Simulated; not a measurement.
Task: Coulomb parameter of the 5f shell of neutral berkelium in the model configuration [Rn] 5f7 7s2 7p2, as a second difference U = [E(n + 0.5) + E(n - 0.5) - 2 E(n)] / (0.5)^2 with all orbitals relaxed. "Bare": the charge of the atom changes with n. "Screened": the 7p shell takes up the change at fixed total charge, which measures U(5f,5f) + U(7p,7p) - 2 U(5f,7p). Calculated with a radial shooting solver on a logarithmic mesh with Libxc functionals: scalar-relativistic Kohn-Sham, LDA (Slater exchange, Perdew-Wang correlation), spin-unpolarised, spherical densities, point nucleus. Estimate both.

Result: U(bare) = 12.197 eV, U(screened by 7p) = 6.413 eV, against the Slater integral F0(5f,5f) = 21.955 eV with frozen orbitals. The step up makes a negative ion, whose loosely bound charge lowers the bare value.

Cost: 5 timed runs behind this took 0.19 to 0.2 s of wall time each (median 0.2 s), on one thread (processor not recorded).
